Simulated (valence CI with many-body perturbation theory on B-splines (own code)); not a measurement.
## E1 line list for Rf

Computed by relativistic CI+MBPT: four valence electrons over a frozen Dirac-Fock core [Rn] 5f14, radial functions for each j: 7 s, 7 p, 8 d, 6 f, 4 g, 1 h, with the one-electron correlation potential Σ1, the two-electron term Σ2, the three-electron term Σ3, Breit, model QED; selected CI, second order for the rest, scaled by the run's own slope (own B-spline code, finite nucleus).

For open d shells near neutrality this method errs by about 400 cm⁻¹ on average, and by 1,000 to 3,000 in the worst levels. Among the levels kept, up to 440 cm⁻¹ of a level comes from second order outside the variational space, and about a tenth of that is noise between levels of different J, which matters for small intervals.

Lines 1 to 50 of 496 in falling wavelength, among levels below 5.302 eV, chosen from the strongest by gf and those to the six lowest levels. Wavelengths and rates use the calculated energies, so an error of 400 cm⁻¹ moves a line at 2460 nm by 9.8 % and its rate by three times that or more. Electric multipoles are in the length gauge, E1 and E2 with the static RPA response of the core. Weak lines are less certain than strong ones. Lines between different terms over intervals too small for the method are left out, as are lines whose strength nearly cancels. Where a level lies close to another of its J and parity, the split of strength between their lines is uncertain. The highest levels of a list are the least certain.

Names give the largest LS component (configuration and term), which can be under half, so a name can repeat, a term be missing and a line seem to break the LS rules; names also repeat where a configuration has a term twice. Letters in brackets count levels of one name in rising energy.

| λ vac (nm) | Upper | Lower | A (s⁻¹) | S (a.u.) |
| --- | --- | --- | --- | --- |
| 2460 | 6d.7s2.9p 3D°_2 | 6d.7s2.7d 3S_1 | 3.09e+05 | 1.13e+01 |
| 2431 | 6d.7s2.7p 3D°_1 | 6d2.7s2 3P_0 | 2.95e+04 | 6.27e-01 |
| 2416 | 6d.7s2.7d 3G_3 | 6d2.7s.7p 5D°_2 [a] | 1.08e+05 | 5.26e+00 |
| 2411 | 6d2.7s.7p 5P°_3 | 6d3.7s 3P_2 [a] | 4.59e+04 | 2.22e+00 |
| 2400 | 6d.7s2.9p 3D°_2 | 6d.7s2.7d 3D_2 | 1.97e+05 | 6.71e+00 |
| 2317 | 6d.7s2.9s 3D_2 | 6d.7s2.8p 3F°_2 | 1.58e+06 | 4.87e+01 |
| 2314 | 6d.6f.7s2 3G°_4 | 6d.7s2.7d 3G_4 | 2.16e+05 | 1.19e+01 |
| 2305 | 6d.7s2.9p 1P°_1 | 6d.7s2.7d 3F_2 | 2.35e+05 | 4.26e+00 |
| 2297 | 6d.7s2.9p 3D°_2 | 6d3.7s 3P_2 [a] | 6.98e+04 | 2.09e+00 |
| 2284 | 6d.7s2.9s 3D_1 | 6d.7s2.8p 3F°_2 | 1.18e+06 | 2.09e+01 |
| 2282 | 6d.7s2.9s 3D_2 | 6d.7s2.8p 3D°_1 | 5.95e+05 | 1.74e+01 |
| 2251 | 6d2.7s.7p 5P°_3 | 6d.7s2.7d 3F_2 | 3.20e+05 | 1.26e+01 |
| 2250 | 6d.7s2.9s 3D_1 | 6d.7s2.8p 3D°_1 | 6.60e+05 | 1.11e+01 |
| 2212 | 6d2.7s.7p 5D°_3 | 6d3.7s 3G_3 | 1.13e+05 | 4.23e+00 |
| 2188 | 6d.7s2.9p 3D°_2 | 6d.7s2.7d 3F_3 | 2.76e+05 | 7.12e+00 |
| 2186 | 6d.7s2.8p 3F°_2 | 7s2.7p2 3P_1 | 9.80e+04 | 2.53e+00 |
| 2177 | 6d.7s2.7p 3P°_2 [a] | 6d2.7s2 3P_2 [a] | 8.17e+04 | 2.08e+00 |
| 2158 | 6d.7s2.9p 3D°_2 | 6d.7s2.7d 3D_1 | 5.32e+05 | 1.32e+01 |
| 2157 | 6d.6f.7s2 3G°_4 | 6d.7s2.7d 3F_3 | 5.65e+06 | 2.52e+02 |
| 2151 | 6d.7s2.9p 3D°_2 | 6d.7s2.7d 3F_2 | 1.19e+05 | 2.92e+00 |
| 2108 | 6d.7s2.8p 3D°_2 | 6d3.7s 3D_1 | 2.51e+05 | 5.80e+00 |
| 2107 | 6d.7s2.9p 3F°_2 [b] | 6d.7s2.7d 3G_3 | 4.91e+05 | 1.13e+01 |
| 2106 | 6d.7s2.7p 3F°_3 | 6d2.7s2 3P_2 [a] | 7.15e+03 | 2.31e-01 |
| 2101 | 6d.7s2.8p 3F°_3 | 6d3.7s 5P_2 [b] | 1.05e+05 | 3.35e+00 |
| 2081 | 6d.7s2.9p 3F°_2 [a] | 6d.7s2.8s 3D_3 [b] | 8.68e+05 | 1.93e+01 |
| 2066 | 6d.7s2.8p 3D°_3 | 6d.7s2.8s 3D_3 [b] | 8.45e+05 | 2.58e+01 |
| 2061 | 6d.7s2.8s 3D_2 | 6d.7s2.7p 1F°_3 | 1.78e+05 | 3.85e+00 |
| 2057 | 6d2.7s.7p 5D°_4 | 6d3.7s 5P_3 | 5.94e+04 | 2.29e+00 |
| 2051 | 6d2.7s.7p 3F°_3 | 6d3.7s 3F_2 [a] | 1.51e+05 | 4.49e+00 |
| 2044 | 6d.7s2.9p 3F°_2 [b] | 6d.7s2.7d 1P_1 | 1.04e+05 | 2.19e+00 |
| 2006 | 6d2.7s.7p 3G°_3 [c] | 6d.7s2.8s 1D_2 | 3.12e+05 | 8.69e+00 |
| 1999 | 6d.7s2.9p 1P°_1 | 6d.7s2.7d 1P_1 | 1.57e+05 | 1.86e+00 |
| 1998 | 6d3.7s 3P_2 [b] | 6d.7s2.8p 3F°_2 | 2.53e+05 | 4.98e+00 |
| 1997 | 6d.7s2.8p 3P°_1 | 6d3.7s 5P_2 [b] | 3.23e+05 | 3.81e+00 |
| 1993 | 6d2.7s.7p 5S°_2 [a] | 7s2.7p2 3P_1 | 1.90e+05 | 3.71e+00 |
| 1978 | 6d2.7s.7p 3H°_4 | 6d3.7s 3G_4 | 2.40e+05 | 8.26e+00 |
| 1977 | 6d.7s2.8p 3P°_1 | 6d3.7s 3D_1 | 2.86e+05 | 3.27e+00 |
| 1971 | 6d2.7s.7p 3F°_2 [a] | 6d.7s2.8s 3D_1 | 4.20e+05 | 7.94e+00 |
| 1955 | 6d.7s2.8p 3F°_3 | 6d3.7s 3G_4 | 1.72e+05 | 4.45e+00 |
| 1933 | 6d2.7s.7p 5G°_5 [a] | 6d3.7s 5F_4 | 7.02e+04 | 2.75e+00 |
| 1927 | 6d.7s2.8p 3P°_0 | 6d3.7s 3D_1 | 2.07e+06 | 7.30e+00 |
| 1912 | 6d.6f.7s2 3G°_4 | 6d.7s2.7d 3G_3 | 3.51e+05 | 1.09e+01 |
| 1882 | 6d.7s2.9p 3D°_2 | 6d.7s2.7d 1P_1 | 1.94e+05 | 3.18e+00 |
| 1862 | 6d.7s2.9p 3F°_2 [a] | 6d.7s2.8s 1D_2 | 1.04e+06 | 1.65e+01 |
| 1850 | 6d.7s2.8p 3D°_3 | 6d.7s2.8s 1D_2 | 3.76e+05 | 8.21e+00 |
| 1840 | 6d2.7s.7p 5P°_3 | 6d.7s2.8s 3D_3 [b] | 9.35e+04 | 2.01e+00 |
| 1833 | 6d2.7s.7p 5S°_2 [a] | 6d3.7s 5P_3 | 1.23e+05 | 1.87e+00 |
| 1806 | 6d.7s2.8p 3D°_2 | 6d3.7s 3G_3 | 1.35e+05 | 1.97e+00 |
| 1786 | 6d2.7s.7p 5D°_1 [b] | 6d3.7s 5P_2 [a] | 3.02e+05 | 2.55e+00 |
| 1773 | 6d.7s2.9p 3D°_2 | 6d.7s2.8s 3D_3 [b] | 8.59e+05 | 1.18e+01 |

Timing: the calculation behind this took 17 min of wall time on one thread of Intel Xeon at 2.3 GHz. The host was shared with other jobs.
